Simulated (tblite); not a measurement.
Parent: `[CH:1]#[C:2][CH2:3][Si@H:4]1[CH2:5][C@@H:6]([C:7]#[N:8])[CH2:9]1` with C2–C3–Si4–C5 82°, C3–Si4–C5–C6 122°, Si4–C5–C6–C7 -131°, C5–C6–C9–Si4 11°, C3–Si4–C9–C6 -124°, C7H9NSi.

Structures optimised with GFN2-xTB, isolated species. One conformer each, not checked by frequencies here.

```json
{"coordinate of the parent": "C1≡C2", "value": "1.197 Å"}
{"coordinate of the parent": "C2–C3", "value": "1.442 Å"}
{"coordinate of the parent": "C3–Si4", "value": "1.906 Å"}
{"coordinate of the parent": "Si4–C5", "value": "1.914 Å"}
{"coordinate of the parent": "C5–C6", "value": "1.550 Å"}
{"coordinate of the parent": "C6–C7", "value": "1.434 Å"}
{"coordinate of the parent": "C7≡N8", "value": "1.145 Å"}
{"coordinate of the parent": "C6–C9", "value": "1.549 Å"}
{"coordinate of the parent": "Si4–C9", "value": "1.915 Å"}
{"coordinate of the parent": "C1–C2–C3", "value": "179.2°"}
{"coordinate of the parent": "C2–C3–Si4", "value": "111.1°"}
{"coordinate of the parent": "C3–Si4–C5", "value": "117.8°"}
{"coordinate of the parent": "C3–Si4–C9", "value": "116.3°"}
{"coordinate of the parent": "C5–Si4–C9", "value": "76.8°"}
{"coordinate of the parent": "Si4–C5–C6", "value": "90.5°"}
{"coordinate of the parent": "C5–C6–C7", "value": "112.8°"}
{"coordinate of the parent": "C5–C6–C9", "value": "100.3°"}
{"coordinate of the parent": "C7–C6–C9", "value": "112.8°"}
{"coordinate of the parent": "C6–C7–N8", "value": "177.6°"}
{"coordinate of the parent": "Si4–C9–C6", "value": "90.5°"}
```

Q: How does the shared frame change in `[CH:1]#[C:2][SiH2:3][Si@H:4]1[CH2:5][C@H:6]([C:7]#[N:8])[CH2:9]1` with C2–Si3–Si4–C5 -42°, Si3–Si4–C5–C6 96°, Si4–C5–C6–C7 137°, C5–C6–C9–Si4 -16°, Si3–Si4–C9–C6 -96°, C6H9NSi2? Atoms pair as Si4 = Si4, C5 = C5, C6 = C6, C7 = C7, N8 = N8, C9 = C9 (parent first).

A: 
```
   parent   relative  value in the relative  change
   Si4–C5     Si4–C5                1.922 Å  +0.008
    C5–C6      C5–C6                1.546 Å  -0.004
    C6–C7      C6–C7                1.433 Å  -0.001
    C7≡N8      C7≡N8                1.145 Å   0.000
    C6–C9      C6–C9                1.546 Å  -0.003
   Si4–C9     Si4–C9                1.923 Å  +0.008
C5–Si4–C9  C5–Si4–C9                  76.0°    -0.8
Si4–C5–C6  Si4–C5–C6                  90.1°    -0.4
 C5–C6–C7   C5–C6–C7                 113.4°    +0.6
 C5–C6–C9   C5–C6–C9                  99.9°    -0.4
 C7–C6–C9   C7–C6–C9                 113.4°    +0.6
 C6–C7–N8   C6–C7–N8                 177.7°    +0.1
Si4–C9–C6  Si4–C9–C6                  90.1°    -0.4
```

Of the parent's bonds, Si4–C5 and Si4–C9 change most and about equally (+0.008 Å). Bonds of the relative outside the shared frame: C1≡C2 1.203, C2–Si3 1.852, Si3–Si4 2.318 Å. Point group C1 → Cs.

These are computed values.

Run times: of two timed runs behind this (GFN2-xTB geometry optimisation; inputs of 18 atoms), the shorter needed 0.91 s of wall time and the longer 3.9 s, on one thread of Arm Neoverse N1 or Intel Xeon at 2.7 GHz. The hosts were shared with other jobs, which can slow a run.
